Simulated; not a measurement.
H7NOSSi2 (`N[SiH](O)S[SiH3]`). Charge 0, multiplicity 1.

Z-matrix (Å, degrees):
```
Si
O 1 1.644
S 1 2.130 2 103.9
N 1 1.702 2 112.5 3 -121.6
H 1 1.483 2 111.5 3 119.8
H 2 0.960 1 116.5 3 -179.3
Si 3 2.140 1 98.4 2 40.5
H 4 1.007 1 121.7 2 66.6
H 4 1.007 1 119.8 2 -144.3
H 7 1.482 3 112.0 1 -80.8
H 7 1.485 3 105.8 1 160.3
H 7 1.485 3 110.6 1 42.0
```

What are the harmonic wavenumbers in cm⁻¹ at PBE0-D4/def2-TZVP (finite differences of forces, unscaled)? (Best estimate.)

Computed: 35, 107, 156, 163, 229, 237, 292, 360, 406, 500, 519, 624, 643, 741, 767, 834, 881, 905, 931, 939, 948, 962, 1576, 2222, 2228, 2235, 2249, 3607, 3704, 3903.

Is this a minimum?

Yes, all 30 modes are real.

Give the ideal-gas thermochemistry at 298.15 K and 1 bar (rigid rotor, harmonic oscillator; point group C1, symmetry number 1).

Zero-point energy 202.8 kJ/mol; H(298) − E = 229.0 kJ/mol; entropy 389.7 J/(mol·K), of which translation 169.1, rotation 117.2, vibration 103.4; G(298) − E = 112.9 kJ/mol. Modes under 100 cm⁻¹ are hindered rotations or soft bends, so the harmonic entropy is rough.

And at 400, 500, 600, 800 and 1000 K?


```json
{"T (K)": "400", "H − E (kJ/mol)": "244.5", "S (J/mol/K)": "434.2", "G − E (kJ/mol)": "70.8"}
{"T (K)": "500", "H − E (kJ/mol)": "261.8", "S (J/mol/K)": "472.6", "G − E (kJ/mol)": "25.5"}
{"T (K)": "600", "H − E (kJ/mol)": "280.6", "S (J/mol/K)": "506.8", "G − E (kJ/mol)": "-23.5"}
{"T (K)": "800", "H − E (kJ/mol)": "321.5", "S (J/mol/K)": "565.6", "G − E (kJ/mol)": "-131.0"}
{"T (K)": "1000", "H − E (kJ/mol)": "365.8", "S (J/mol/K)": "615.0", "G − E (kJ/mol)": "-249.2"}
```

Wall times of runs on this molecule (12 atoms): PBE0-D4/def2-TZVP relaxation, 78 s; PBE0-D4/def2-TZVP vibrational analysis, 2.8 min. They ran on 4 threads of Arm Neoverse V2. The hosts were shared, so the times are rough. The program was a development build.
